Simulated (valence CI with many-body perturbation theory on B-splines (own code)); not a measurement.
## Es25+: calculated level list

Computed by configuration interaction combined with many-body perturbation theory (CI+MBPT): six valence electrons over a frozen Dirac-Fock core [Xe] 4f14, a basis of 7 s, 7 p, 8 d, 6 f, 4 g, 1 h functions for each j, with the one-electron correlation potential Σ1, the two-electron term Σ2, the three-electron term Σ3, Breit, model QED; selected CI, second order for the rest, scaled by the run's own slope (own B-spline code, finite nucleus).

No measured spectrum was set against this ion. As an estimate, terms of the open shell hold to 2 to 4 % of their energy, and close levels can change places. Not all symmetries were solved, so the list stops early. Among the levels kept, up to 550 cm⁻¹ of a level comes from second order outside the variational space, and about a tenth of that is noise between levels of different J, which matters for small intervals. Only levels of the ground parity were solved; by the run's estimate the other parity begins above the list, which can be wrong where configurations are misplaced.

Levels 1 to 5 of 5, with energies above the lowest level, (5d3/2^4 5d5/2^2) J=4. "Leading %" is the weight of the configuration and term that name the level; weights of strongly mixed levels are sums over their largest components and can fall short. In the jj column 3d3/2^4 stands for four electrons in 3d with j = 3/2.

```
No.  Configuration  Term  J  E (cm⁻¹)  Leading %  Second component      g              Leading jj
  1            5d6    3F  4       0.0         40       31 % 5d6 5D  1.250  5d3/2^4 5d5/2^2 (97 %)
  2            5d6    3P  2     14287         38       22 % 5d6 3D  1.268  5d3/2^4 5d5/2^2 (97 %)
  3            5d6    3P  0     49644         54       29 % 5d6 1S         5d3/2^4 5d5/2^2 (92 %)
  4            5d6    5D  3    119090         62       23 % 5d6 3F  1.356  5d3/2^3 5d5/2^3 (97 %)
  5            5d6    5D  4    123100         44       22 % 5d6 3H  1.184  5d3/2^3 5d5/2^3 (96 %)
```

The ionisation energy to 5d5 4P_5/2 of the next ion comes out as 706.55 eV (NIST: 705 ± 4 eV (theoretical)). All 5 levels together are meant to be complete up to 128520 cm⁻¹.

Timing: the run behind this took 38 min of wall time on one thread of Intel Xeon at 2.3 GHz. The host was shared with other jobs.
